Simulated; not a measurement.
`[CH3][Ge]([OH])([F])[Cl]` + H–F → `[CH3][Ge]([OH])([F])[F]` + HCl at 500 K and 1 bar (ligand exchange at a Ge–Cl bond).

Calculated with an electronic-structure code (gas phase, PBE0-D4/def2-TZVP geometries, no zero-point term in ΔE). CCSD(T)/CBS adds triple-zeta CCSD(T) − MP2 to the extrapolated MP2 energy (def2 sets, frozen cores). This one scheme is used for every species. For Ge outer-core shells are correlated without core-valence functions, which leaves a few kJ/mol of doubt a bond. Scalar relativity is left out up to krypton. Each species was taken in one conformer, which may not be the lowest.

```
                   species  CCSD(T)/CBS energy (Eh)  H − E (kJ/mol)  S (J/(mol·K))
`[CH3][Ge]([OH])([F])[Cl]`              -2751.44935           191.4          431.8
                       H–F               -100.39570            39.4          188.7
 `[CH3][Ge]([OH])([F])[F]`              -2391.46120           192.5          420.6
                       HCl               -460.38127            32.5          201.9
```

H − E and S are ideal-gas, rigid-rotor, harmonic terms from PBE0-D4/def2-TZVP, for one conformer and one mirror image of each species. 1 Eh = 2625.50 kJ/mol, R = 8.31446 J/(mol·K).

By hand: ΔE, ΔH, ΔS and ΔG.

ΔE = (-2391.46120) + (-460.38127) − (-2751.44935) − (-100.39570) = 0.00258 Eh = 6.8 kJ/mol. Δ(H − E) = 192.5 + 32.5 − 191.4 − 39.4 = -5.8, so ΔH = 1.0 kJ/mol. ΔS = 420.6 + 201.9 − 431.8 − 188.7 = 2.0 J/(mol·K). ΔG = 1.0 − 500 × (2.0)/1000 = 0.0 kJ/mol.

By hand: the equilibrium constant, and the temperature at which ΔG would vanish if ΔH and ΔS stayed fixed.

log₁₀ K = −ΔG/(RT ln 10) = 0.0. ΔG = 0 at ΔH/ΔS = 500 K, though so small a ΔH makes that figure unsure.

TΔS isn't small against ΔH here. The sign of ΔG lies within the doubt. A doubt of 5 kJ/mol in ΔE shifts log₁₀ K by 0.5 here. Other conformers and mirror images would add mixing entropy, several J/(mol·K) or more a flexible species. These are equilibria of isolated gas molecules and say nothing of rates. Largest T1 diagnostic: 0.012 (customary marks: 0.02 for closed shells, 0.045 for open ones).

Wall times of runs on species here (2 to 9 atoms): PBE0-D4/def2-TZVP relaxation (4 runs), 0.65 to 38 s each on 2 to 4 threads, plus one NVIDIA H100 GPU for one of the runs; PBE0-D4/def2-TZVP vibrational analysis (4 runs), 1.2 s to 1.7 min each on 2 to 4 threads, plus one NVIDIA H100 GPU for one of the runs. The processor was AMD EPYC 7R13 (where recorded). Some hosts and some GPUs were shared, so the times are rough. The program was a development build.
